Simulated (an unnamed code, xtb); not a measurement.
One start relaxed at several levels (xtb for GFN2-xTB, else the unnamed code in def2-TZVP; the unnamed code runs restricted): C2H9NSi (intended: SMILES C[C@H](N)[SiH3]), positions of C2 and Si4 exchanged.

```xyz
13

C      1.0281    -0.9900     0.3260
C     -0.3396     0.7618    -1.3724
N     -1.1533    -0.1582     1.0798
Si     0.0746     0.2042     0.3745
H      0.5492    -1.8519    -0.1865
H      1.3038    -1.2972     1.3572
H      1.9605    -0.7174    -0.2134
H      0.5751     1.0478     0.9001
H     -1.7518     0.6965     1.1565
H     -0.9036    -0.4191     2.0617
H     -1.0026    -0.3352    -2.0933
H     -1.2377     1.9245    -1.3154
H      0.8973     1.1341    -2.0748
```
Charge 0, spin multiplicity 1.

Bonds are judged by distance (1.2 times the sum of covalent radii, 1.32 for bridging hydrogen, 1.5 where pieces are held stiffly; atoms across a flat four-ring of two O, N, S or halogen bridges, and doubly bridged s-block atoms, are not joined).

```csv
level,first stationary point,lowering from it (kcal/mol),final structure,point group,C–Si bonds (Å),N–Si bonds (Å),C–H bonds (Å),lowest mode (cm⁻¹),"rough cost (core-s, shared machine)"
GFN2-xTB,minimum,0.0,C[SiH](C)N,Cs,1.897,1.728,1.085 to 1.086,101,-
B3LYP (VWN5)-D3(BJ),minimum,0.0,C[SiH](C)N,Cs,1.871,1.732,1.092 to 1.093,143,400
```

GFN2-xTB: The intended structure (SMILES C[C@H](N)[SiH3]) lies 16.0 kcal/mol higher at this level.
B3LYP (VWN5)-D3(BJ): The intended structure (SMILES C[C@H](N)[SiH3]) lies 43.5 kcal/mol higher at this level.
